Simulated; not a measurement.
Program: an electronic-structure code. Geometries: PBE0-D4/def2-TZVP. ΔE: electronic, gas phase. CBS: MP2 limit from def2 TZ/QZ plus the TZ coupled-cluster correction, frozen cores. This one scheme is used for every species. DFT in def2-TZVPP. One conformer a species, not always the lowest.

`C[SiH2][SiH](C)F` + HCl → `C[SiH2][SiH](F)Cl` + CH₄  (ligand exchange at the Si–C bond)

`C[SiH2][SiH](C)F`:

Z-matrix (Å, degrees):
```
C
Si 1 1.876
H 1 1.092 2 110.9
H 1 1.092 2 110.5 3 120.1
H 1 1.092 2 110.7 3 -120.2
Si 2 2.346 1 112.0 3 -179.5
H 2 1.493 1 110.4 3 60.5
H 2 1.492 1 110.4 3 -57.7
F 6 1.614 2 108.2 1 55.5
C 6 1.861 2 113.4 1 176.0
H 6 1.492 2 110.5 1 -60.4
H 10 1.093 6 110.8 2 -178.1
H 10 1.092 6 111.3 2 -57.3
H 10 1.094 6 110.0 2 62.4
```

HCl:

Z-matrix (Å, degrees):
```
Cl
H 1 1.279
```

`C[SiH2][SiH](F)Cl`:

```xyz
11

C     0.309    1.469    0.838
Si   -0.526    0.534   -0.552
Si   -0.036   -1.748   -0.396
F    -0.615   -2.342    0.972
Cl    2.007   -1.968   -0.341
H     1.389    1.312    0.809
H    -0.060    1.128    1.807
H     0.113    2.540    0.753
H    -0.040    0.987   -1.885
H    -2.006    0.705   -0.516
H    -0.535   -2.617   -1.489
```

CH₄:

Cartesian coordinates in Å:
```
C 0.000 0.000 0.000
H -0.428 -0.978 0.220
H 1.055 -0.113 -0.249
H -0.100 0.645 0.872
H -0.527 0.445 -0.844
```

```
             level  ΔE (kcal/mol)  difference from CCSD(T)/CBS
            PBE-D4          -25.5                          0.3
           ωB97X-V          -25.9                         -0.1
               PBE          -25.5                          0.3
            r2SCAN          -26.7                         -0.9
   CCSD/def2-TZVPP          -25.0                          0.8
    MP2/def2-QZVPP          -26.8                         -1.0
SCS-MP2/def2-QZVPP          -26.6                         -0.8
      HF/CBS(def2)          -27.7                         -1.9
     MP2/CBS(def2)          -27.1                         -1.3
    CCSD/CBS(def2)          -25.8                          0.0
       CCSD(T)/CBS          -25.8                            0
```

Largest T1 diagnostic among the species: 0.011.

In def2-TZVPP, CCSD(T) changes the Hartree–Fock value by +2.7 kcal/mol (the triples alone add −0.0 kcal/mol) and MP2 changes it by +1.3 kcal/mol.

CCSD(T)/CBS has its own doubt, a few kJ/mol and more with outer-core shells, so smaller differences from it don't rank the levels.

Wall times of runs on species here (2 to 14 atoms): PBE-D4/def2-TZVPP single point (4 runs), 0.25 to 2.8 s each on 2 to 4 threads; PBE0-D4/def2-TZVPP single point (4 runs), 0.2 to 3.8 s each on 2 to 4 threads; wB97X-V/def2-TZVPP single point (4 runs), 0.6 to 9 s each on 2 to 4 threads; CCSD(T)/def2-QZVPP single point (2 runs), 0.95 to 4.8 s each on 2 threads; MP2/def2-QZVPP single point (2 runs), 14 to 21 s each on 4 threads; CCSD(T)/def2-TZVPP single point (4 runs), 0.25 s to 4.3 min each on 2 to 4 threads. They ran on AMD EPYC 9R45 or Arm Neoverse V2 (where recorded). Some hosts were shared with other jobs. The program was a development build.
